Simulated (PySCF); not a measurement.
**GaGeH7O4**

The system: GaGeH7O4, a small molecule; neutral, singlet. The structure, one conformer, was relaxed in the gas phase by PBE0-D3(BJ)/def2-SVP. No frequency run checks that it is a minimum.

SMILES: [OH][Ga-]([OH])([OH])[OH+][GeH3]

```xyz
13

O    -0.333   -0.483   -2.407
Ga    0.505   -0.730   -0.842
O    -0.535   -1.308    0.557
O     2.232   -1.200   -0.908
O     0.342    1.038    0.089
Ge   -0.936    1.042    1.441
H     0.206   -0.744   -3.159
H    -1.332   -1.774    0.285
H     2.553   -1.573   -0.082
H     0.496    1.883   -0.349
H    -0.389    0.316    2.664
H    -2.323    0.658    0.925
H    -0.932    2.573    1.707
```
(Å; atoms numbered from 1)

Shieldings: GIAO PBE0/pcSseg-1. Shifts are against computed references at the same level: H TMS (σ 31.27 ppm). Core levels by delta-SCF with SCAN, pcX-2 on the ionised atom and pcseg-1 elsewhere, spin-free X2C; from the vacuum level, for chosen atoms.

Question: Give the NMR and core-level values of the distinct atoms.

Answer: 
```tsv
atoms	bonded to	σ (ppm)	δ (ppm)	core level (eV)
O1	1 Ga + 1 H	326.3	-	1s 537.34
Ga2	4 O	1534.4	-	-
O3	1 Ga + 1 H	287.3	-	1s 537.51
O4	1 Ga + 1 H	323.2	-	1s 537.29
O5	1 Ga + 1 Ge + 1 H	301.5	-	1s 539.34
Ge6	1 O + 3 H	1428.6	-	-
H7	1 O	30.86	0.41	-
H8	1 O	30.85	0.42	-
H9	1 O	30.81	0.46	-
H10	1 O	29.74	1.53	-
H11 H12 H13	1 Ge	25.85	5.42	-
```

Values are those of this one static structure, with the three H of a rotating XH3 group averaged; atoms that internal rotation interchanges would show their mean in an NMR spectrum.

Question: Which of O1, O3, O4, O5 holds its core electrons tightest, and by how much against the loosest?

Answer: O5 (bonded to 1 Ga + 1 Ge + 1 H), by 2.05 eV over O4 (bonded to 1 Ga + 1 H).

Question: By CAM-B3LYP/def2-SVPD (TDDFT singlets, Tamm-Dancoff triplets, ionisation by delta-SCF), where does absorption start, and what does vertical ionisation take?

Answer: The lowest singlet lies at 6.59 eV (f 0.006), the strongest of the first 6 at 7.08 eV (f 0.146), the lowest triplet at 6.26 eV; vertical ionisation takes 10.62 eV.

Shieldings and excitations lack spin-orbit coupling, which matters at and next to atoms heavier than Zn.

Cost: 3 timed runs behind this (inputs of 13 atoms) needed 29 s to 6.9 min of wall time each, on one thread of Arm Neoverse V1. For example: PBE0/pcSseg-1 NMR shielding, 29 s; TDDFT CAM-B3LYP/def2-SVPD, 6.9 min. This isn't a like-for-like benchmark. The hosts were shared, so the times are rough.
